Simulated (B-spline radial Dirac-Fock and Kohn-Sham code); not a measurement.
## Photoemission from Rf³⁺ at 15000 eV, detector at θ = 30°, φ = 0°

System: Rf³⁺ in the configuration [Rn] 5f14 7s1 (predicted ground configuration). Calculated with an atomic code on a B-spline grid, using Dirac-Hartree-Slater photoionisation with a Latter tail; cross sections with all multipoles, angular parameters from the dipole term and its interference with E2. Thresholds are orbital energies of the model. For linearly polarised light dσ/dΩ = σ/(4π) [1 + β P₂(cos θ) + (δ + γ cos²θ) sin θ cos φ], with θ from the polarisation vector and φ the angle between the beam and the projection of the electron momentum on the plane normal to the polarisation. The dipole factor is 1 + βP₂ and the non-dipole term is the rest of the bracket. Open shells are filled statistically over j.

Input of the calculation (task.json; shells as n, l, electrons):

```json
{"items": [{
  "Z": 104,
  "q": 3,
  "cfg": [[1, 0, 2], [2, 0, 2], [2, 1, 6], [3, 0, 2], [3, 1, 6], [3, 2, 10], [4, 0, 2], [4, 1, 6], [4, 2, 10], [4, 3, 14], [5, 0, 2], [5, 1, 6], [5, 2, 10], [5, 3, 14], [6, 0, 2], [6, 1, 6], [7, 0, 1]],
  "A": 267,
  "rrms": 5.9532,
  "do": "xps",
  "hv": [53.4, 61.6, 82.5, 91.3, 93.2, 98.3, 155.0, 200, 245.0, 300, 400, 509.0, 577.0, 600, 715.0, 727.0, 1190.0, 1486.9, 2060.0, 2300.0, 2700.0, 3500.0, 4000, 4510.0, 4930.0, 5190.0, 5414.7, 6460.0, 6540.0, 15000]
}]}
```

Run with: `python xray2_run.py task.json out`

| subshell | threshold (eV) | σ (kb) | β | γ | δ | dipole factor | non-dipole term | dσ/dΩ (kb/sr) |
| --- | --- | --- | --- | --- | --- | --- | --- | --- |
| 3s | 8191.4 | 2.95 | 1.63 | 0.54 | -0.014 | 2.020 | +0.197 | 0.521 |
| 3p1/2 | 7769.2 | 4.55 | 1.56 | 0.05 | -0.009 | 1.977 | +0.015 | 0.722 |
| 3p3/2 | 6040.1 | 8.33 | 1.66 | 0.11 | 0.050 | 2.039 | +0.068 | 1.40 |
| 3d3/2 | 5367.0 | 5.83 | 1.36 | 1.17 | 0.191 | 1.850 | +0.532 | 1.11 |
| 3d5/2 | 5044.6 | 6.98 | 1.22 | 1.37 | 0.193 | 1.766 | +0.609 | 1.32 |
| 4s | 2268.0 | 0.961 | 1.68 | 0.01 | -0.016 | 2.050 | -0.006 | 0.156 |
| 4p1/2 | 2065.3 | 1.31 | 1.66 | 0.23 | -0.013 | 2.037 | +0.078 | 0.221 |
| 4p3/2 | 1585.3 | 2.25 | 1.76 | 0.40 | 0.047 | 2.101 | +0.173 | 0.407 |
| 4d3/2 | 1263.7 | 1.40 | 1.43 | 1.47 | 0.155 | 1.891 | +0.631 | 0.281 |
| 4d5/2 | 1180.2 | 1.68 | 1.21 | 1.57 | 0.177 | 1.753 | +0.676 | 0.325 |
| 4f5/2 | 755.3 | 0.245 | 0.82 | 1.99 | 0.463 | 1.512 | +0.978 | 0.0485 |
| 4f7/2 | 731.3 | 0.284 | 0.76 | 1.98 | 0.487 | 1.478 | +0.985 | 0.0556 |
| 5s | 565.8 | 0.284 | 1.69 | -0.07 | -0.017 | 2.055 | -0.034 | 0.0456 |
| 5p1/2 | 478.8 | 0.362 | 1.67 | 0.30 | -0.013 | 2.046 | +0.104 | 0.0620 |
| 5p3/2 | 349.3 | 0.594 | 1.78 | 0.48 | 0.046 | 2.113 | +0.201 | 0.109 |
| 5d3/2 | 221.1 | 0.318 | 1.43 | 1.54 | 0.147 | 1.897 | +0.650 | 0.0645 |
| 5d5/2 | 202.0 | 0.376 | 1.20 | 1.60 | 0.174 | 1.748 | +0.689 | 0.0729 |
| 5f5/2 | 56.79 | 0.0388 | 0.81 | 1.98 | 0.456 | 1.504 | +0.972 | 0.00764 |
| 5f7/2 | 53.53 | 0.0439 | 0.75 | 1.97 | 0.482 | 1.469 | +0.978 | 0.00855 |
| 6s | 113.0 | 0.0609 | 1.69 | -0.08 | -0.017 | 2.057 | -0.040 | 0.00977 |
| 6p1/2 | 85.15 | 0.0670 | 1.68 | 0.31 | -0.014 | 2.048 | +0.110 | 0.0115 |
| 6p3/2 | 62.71 | 0.0962 | 1.79 | 0.49 | 0.045 | 2.116 | +0.207 | 0.0178 |
| 7s | 31.52 | 0.00464 | 1.69 | -0.09 | -0.017 | 2.057 | -0.041 | 0.000744 |
